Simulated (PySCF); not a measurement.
Compound: C7H13P.
Numbering: `[CH2:1]=[C:2]([CH3:3])[P:4]([CH3:5])[CH:6]1[CH2:7][CH2:8]1` (hydrogens: H9, H10 on C1; H11, H12, H13 on C3; H14, H15, H16 on C5; H17 on C6; H18, H19 on C7; H20, H21 on C8)

Method: TDDFT CAM-B3LYP/def2-SVPD, vertical, gas phase, core orbitals frozen in the response (PySCF). The structure is a single PBE0-D3(BJ)/def2-SVP conformer in the gas phase; no vibrational or solvent corrections. Torsions of this conformer, `[CH2:1]=[C:2]([CH3:3])[P:4]([CH3:5])[CH:6]1[CH2:7][CH2:8]1`: C1–C2–P4–C5 -19°, C2–P4–C6–C7 -96°.

```tsv
state	λ (nm)	E (eV)	f	|μ| (D)	main configurations (H = HOMO, L = LUMO)
S1	217.2	5.71	0.209	3.11	H→L (93%)
S2	197.8	6.27	0.045	1.38	H→L+1 (70%), H→L+2 (14%)
S3	186.5	6.65	0.018	0.83	H→L+2 (68%), H→L+1 (10%), H→L+3 (9%)
S4	182.9	6.78	0.068	1.62	H→L+3 (39%), H→L+7 (22%), H→L+5 (13%)
S5	176.6	7.02	0.232	2.95	H-1→L (71%)
S6	172.1	7.21	0.045	1.28	H→L+4 (80%)
S7	169.8	7.30	0.034	1.11	H→L+3 (28%), H→L+5 (20%), H→L+6 (13%)
S8	164.2	7.55	0.052	1.34	H→L+8 (33%), H-2→L (20%)
S9	162.7	7.62	0.013	0.66	H-1→L+1 (35%), H→L+7 (26%), H→L+3 (12%)
S10	161.7	7.67	0.054	1.36	H-2→L (34%), H→L+8 (17%), H-1→L (11%)
```

Triplets (Tamm–Dancoff): T1 4.05 eV, H→L (57%), H-1→L (27%); T2 5.30 eV, H-1→L (36%), H→L (23%), H→L+7 (12%); T3 5.48 eV, H→L+1 (27%), H→L+8 (25%), H→L+2 (22%); T4 6.13 eV, H→L+7 (19%), H-1→L (16%), H→L+3 (16%).

The lowest singlet lies at 5.71 eV (217 nm, ultraviolet) and is strong; its leading configuration is HOMO→LUMO (93%). The strongest level in the table is S5 at 7.02 eV (177 nm, f = 0.232). Löwdin shares by element: HOMO phosphorus 48%, carbon 35% or more (atoms not listed hold the other 17%); LUMO carbon 54% or more, phosphorus 10%, hydrogen 6% or more (atoms not listed hold the other 29%). The listed states span 1.96 eV, and the widest gap between neighbours is 0.56 eV (S1 to S2). The oscillator strengths of these states sum to 0.768; summed over the whole spectrum of an exact calculation they would give the number of electrons, 70 (Thomas–Reiche–Kuhn). Weighted by f, the mean energy of these states is 6.70 eV. The vertical ionisation energy (ΔSCF) is 8.18 eV, 0.52 eV above S10. The window holds the lowest 10 singlets.

Timing: the TDDFT CAM-B3LYP/def2-SVPD run behind this (21 atoms in its input) needed 2.9 min on one thread of Arm Neoverse V1, with a peak memory of 1.4 GiB. The host was shared with other jobs.
